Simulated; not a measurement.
C₁₄H₁₄N₂O₂Ti⁺, that is Ti(C5H4Me)2(NCO)2 with one electron fewer. Total charge 1; doublet. Geometry PBE-D4/def2-SVP, that of the neutral singlet; atoms count from 1.

| atom | x (Å) | y (Å) | z (Å) |
| --- | --- | --- | --- |
| Ti1 | -0.2603 | -0.1155 | -0.0979 |
| C2 | -0.4937 | 0.6677 | 2.1972 |
| C3 | -1.2167 | 1.9386 | 2.5160 |
| C4 | -1.0561 | -0.6478 | 2.1125 |
| C5 | -0.0279 | -1.5642 | 1.7773 |
| C6 | 1.1904 | -0.8230 | 1.6415 |
| C7 | 0.8989 | 0.5387 | 1.9193 |
| H8 | -0.8693 | 2.7650 | 1.8652 |
| H9 | -1.0353 | 2.2399 | 3.5695 |
| H10 | -2.3096 | 1.8306 | 2.3818 |
| H11 | -2.1161 | -0.8929 | 2.2485 |
| H12 | -0.1452 | -2.6465 | 1.6513 |
| H13 | 2.1788 | -1.2307 | 1.3994 |
| H14 | 1.6150 | 1.3666 | 1.8767 |
| C15 | 1.2043 | -0.8892 | -1.8714 |
| C16 | 2.5950 | -0.3686 | -2.0678 |
| C17 | 0.8217 | -2.0082 | -1.0788 |
| C18 | -0.5924 | -2.1901 | -1.1923 |
| C19 | -1.0808 | -1.2043 | -2.0957 |
| C20 | 0.0086 | -0.3915 | -2.4913 |
| H21 | 2.5977 | 0.7105 | -2.3149 |
| H22 | 3.0913 | -0.9026 | -2.9066 |
| H23 | 3.2209 | -0.5177 | -1.1656 |
| H24 | 1.5056 | -2.6324 | -0.4921 |
| H25 | -1.1916 | -2.9651 | -0.6997 |
| H26 | -2.1279 | -1.0547 | -2.3774 |
| H27 | -0.0518 | 0.4956 | -3.1323 |
| N28 | -2.1206 | 0.4864 | -0.2223 |
| C29 | -3.2496 | 0.9059 | -0.0893 |
| O30 | -4.3610 | 1.3230 | 0.0276 |
| N31 | 0.5501 | 1.6126 | -0.5590 |
| C32 | 1.1297 | 2.5956 | -0.9674 |
| O33 | 1.6977 | 3.5683 | -1.3618 |

Single mean-field runs in def2-TZVP are fitted with def2-universal-jkfit.

**Question.** Estimate the Mulliken populations of the heavy atoms from the PBE0/def2-TZVP orbitals of the program.

**Answer.** 
```tsv
atom	charge (e)	spin (α − β)	d electrons
Ti1	0.20	-0.03	2.60
C2	0.14	0.24	–
C3	-0.41	0.00	–
C4	-0.07	-0.05	–
C5	-0.13	0.12	–
C6	-0.10	0.06	–
C7	-0.10	0.01	–
C15	0.11	-0.04	–
C16	-0.42	0.00	–
C17	-0.18	0.12	–
C18	-0.09	0.01	–
C19	-0.09	0.06	–
C20	-0.02	0.18	–
N28	-0.24	0.10	–
C29	0.25	-0.01	–
O30	-0.20	0.08	–
N31	-0.25	0.09	–
C32	0.26	-0.01	–
O33	-0.21	0.07	–
```
Mulliken values and Mayer orders depend strongly on the basis.

**Question.** Where does the spin sit?

**Answer.** Summed by element: Ti -0.03, C 0.69, H 0.01, N 0.19, O 0.15, of 1 unpaired in all. Largest on single atoms: C2 0.24, C20 0.18, C17 0.12.

**Question.** And the Mayer bond orders between bonded heavy atoms (over 0.3)?

**Answer.** Ti1–C4 0.33 (2.41 Å); Ti1–C5 0.35 (2.38 Å); Ti1–C6 0.35 (2.37 Å); Ti1–C7 0.33 (2.42 Å); Ti1–C15 0.31 (2.43 Å); Ti1–C17 0.39 (2.39 Å); Ti1–C18 0.36 (2.37 Å); Ti1–C19 0.35 (2.42 Å); Ti1–C20 0.32 (2.42 Å); Ti1–N28 0.98 (1.96 Å); Ti1–N31 0.97 (1.96 Å); C2–C3 1.00 (1.50 Å); C2–C4 1.15 (1.43 Å); C2–C7 1.14 (1.43 Å); C4–C5 1.30 (1.42 Å); C5–C6 1.09 (1.43 Å); C6–C7 1.31 (1.42 Å); C15–C16 0.99 (1.50 Å); C15–C17 1.17 (1.42 Å); C15–C20 1.18 (1.44 Å); C17–C18 1.11 (1.43 Å); C18–C19 1.31 (1.42 Å); C19–C20 1.21 (1.42 Å); N28–C29 2.06 (1.21 Å); C29–O30 2.07 (1.19 Å); N31–C32 2.05 (1.21 Å); C32–O33 2.08 (1.19 Å).
